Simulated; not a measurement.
Ligand exchange: SnH(NH2)3 + Si(CH3)(NH2)3 → Sn(NH2)4 + SiH(CH3)(NH2)2

Species: SnH(NH2)3, singlet; Si(CH3)(NH2)3, singlet; Sn(NH2)4, singlet; SiH(CH3)(NH2)2, singlet. The partners trade H for NH2: Sn–H and Si–NH2 bonds give way to Sn–NH2 and Si–H.

Shapes, held fixed at every level: PBE0-D4/def2-TZVP. Flexible molecules stand in one conformer, not always the lowest. Programs: an electronic-structure code. The zero-point and thermal change to 298 K, harmonic and unscaled (PBE0-D4/def2-TZVP), is +1.7 kJ/mol.

Q: Estimate ΔH(298 K) of this reaction.

A: The highest level, CCSD(T)/def2-TZVPP, gives ΔH(298 K) = +55.7 kJ/mol; the levels span +54.2 to +67.6. The column of differences is taken from that level and isn't an error. No measured value is set beside it here. For atoms past krypton def2 sets carry core potentials with scalar relativity. Outer-core shells of Sn are correlated in most correlated rows, in sets that cover them unevenly.

```tsv
level	kind	ΔH(298 K) (kJ/mol)	less CCSD(T)/def2-TZVPP
HF/def2-SVP	Hartree–Fock	+65.1	+9.4
HF/def2-TZVPP	Hartree–Fock	+61.4	+5.7
SPW92/def2-TZVPP	LDA	+67.6	+11.9
B3LYP-D4/def2-TZVPP	global hybrid	+59.3	+3.6
BHLYP-D4/def2-TZVPP	global hybrid	+62.9	+7.2
PBE0-D4/def2-TZVPP	global hybrid	+60.7	+5.0
CCSD(T)/def2-SVP	coupled cluster or CI	+54.2	-1.5
CCSD(T)/def2-TZVPP	coupled cluster or CI	+55.7	0.0
```

Run times: 28 timed runs behind this (inputs of 11 to 14 atoms) needed 0.65 s to 3.4 min of wall time each (median 4.8 s), on 2 to 4 threads of various AMD EPYC, Arm Neoverse and Intel Xeon processors (where recorded), plus one NVIDIA H100 GPU for 7 of the runs. Some hosts and some GPUs were shared, and the program was a development build.
